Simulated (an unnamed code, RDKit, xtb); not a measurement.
Molecule: C3H5Cl, charge 0, multiplicity 1. SMILES: C/C=C/Cl

Atoms: C1, C2, C3, Cl4, H5, H6, H7, H8, H9. Bonds: C1-C2, C1-H5, C1-H6, C1-H7, C2-C3, C2-H8, C3-Cl4, C3-H9.

Optimised bond lengths (Å) and angles (degrees) at several levels: GFN-FF with xtb; MMFF94 with RDKit; UFF with RDKit; GFN1-xTB with xtb; GFN2-xTB with xtb; B3LYP-D3(BJ)/def2-TZVP with the unnamed code.

```
coordinate  GFN-FF  MMFF94    UFF  GFN1-xTB    GFN2-xTB  B3LYP-D3(BJ)/def2-TZVP
----------  ------  ------  -----  --------  ----------  ----------------------
C1-C2        1.482   1.492  1.500     1.499  (withheld)                   1.496
C1-H5        1.092   1.094  1.110     1.092  (withheld)                   1.093
C1-H7        1.091   1.095  1.111     1.091  (withheld)                   1.090
C2-C3        1.327   1.336  1.337     1.323  (withheld)                   1.323
C2-H8        1.078   1.088  1.086     1.085  (withheld)                   1.085
C3-Cl4       1.719   1.713  1.756     1.723       1.723                   1.740
C3-H9        1.073   1.083  1.086     1.083  (withheld)                   1.081
C2-C1-H5     111.3   109.9  109.2     110.0       110.0                   110.8
C2-C1-H7     111.2   112.2  111.9     111.3       111.2                   111.7
H5-C1-H6     108.0   108.3  108.9     107.8  (withheld)                   106.9
H5-C1-H7     107.4   108.2  108.8     108.8  (withheld)                   108.2
C1-C2-C3     123.7   123.7  121.9     123.1       123.4                   123.4
```

Q: Some entries are withheld; supply them.

A: 
- C1-C2, GFN2-xTB: 1.491
- C1-H5, GFN2-xTB: 1.089
- C1-H7, GFN2-xTB: 1.086
- C2-C3, GFN2-xTB: 1.321
- C2-H8, GFN2-xTB: 1.081
- C3-H9, GFN2-xTB: 1.079
- H5-C1-H6, GFN2-xTB: 107.6
- H5-C1-H7, GFN2-xTB: 109.0
